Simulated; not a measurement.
`CC[O][GeH]([F])[F]` → `[F][GeH2][F]` + acetaldehyde at 600 K and 1 bar (β-hydride elimination).

Program: an electronic-structure code. Geometries: PBE0-D4/def2-TZVP. ΔE: electronic, gas phase. CBS: MP2 limit from def2 TZ/QZ plus the TZ coupled-cluster correction, frozen cores. This one scheme is used for every species. For Ge outer-core shells are correlated without core-valence functions, which leaves a few kJ/mol of doubt a bond. Scalar relativity is left out up to krypton. One conformer a species, not always the lowest.

```json
{"species": "`CC[O][GeH]([F])[F]`", "CCSD(T)/CBS energy (Eh)": "-2430.68207", "H − E (kJ/mol)": "289.1", "S (J/(mol·K))": "495.2"}
{"species": "`[F][GeH2][F]`", "CCSD(T)/CBS energy (Eh)": "-2276.96403", "H − E (kJ/mol)": "89.1", "S (J/(mol·K))": "327.8"}
{"species": "`CC=O`", "CCSD(T)/CBS energy (Eh)": "-153.66816", "H − E (kJ/mol)": "180.1", "S (J/(mol·K))": "310.9"}
```

H − E and S are ideal-gas, rigid-rotor, harmonic terms from PBE0-D4/def2-TZVP, for one conformer and one mirror image of each species. 1 Eh = 2625.50 kJ/mol, R = 8.31446 J/(mol·K).

Problem. By hand: ΔE, ΔH, ΔS and ΔG.

Solution. ΔE = (-2276.96403) + (-153.66816) − (-2430.68207) = 0.04988 Eh = 131.0 kJ/mol. Δ(H − E) = 89.1 + 180.1 − 289.1 = -19.9, so ΔH = 111.1 kJ/mol. ΔS = 327.8 + 310.9 − 495.2 = 143.5 J/(mol·K). ΔG = 111.1 − 600 × (143.5)/1000 = 25.0 kJ/mol.

Problem. By hand: the equilibrium constant, and the temperature at which ΔG would vanish if ΔH and ΔS stayed fixed.

Solution. log₁₀ K = −ΔG/(RT ln 10) = -2.2. ΔG = 0 at ΔH/ΔS = 774 K.

The number of gas molecules changes by +1, which sets the sign of ΔS. A doubt of 5 kJ/mol in ΔE shifts log₁₀ K by 0.4 here. Other conformers and mirror images would add mixing entropy, several J/(mol·K) or more a flexible species. Modes under 60 cm⁻¹, often nearly free rotors, make the harmonic entropy too high. These are equilibria of isolated gas molecules and say nothing of rates. Largest T1 diagnostic: 0.014 (customary marks: 0.02 for closed shells, 0.045 for open ones).

Wall-clock times of runs on species here (5 to 12 atoms): PBE0-D4/def2-TZVP relaxation (3 runs), 9 to 35 s each on 2 to 4 threads, plus one NVIDIA H100 GPU for one of the runs; PBE0-D4/def2-TZVP vibrational analysis (3 runs), 21 s to 2.6 min each on 2 to 4 threads, plus one NVIDIA H100 GPU for one of the runs. The processor was Arm Neoverse V1 (where recorded). Some hosts and some GPUs were shared, and the program was a development build.
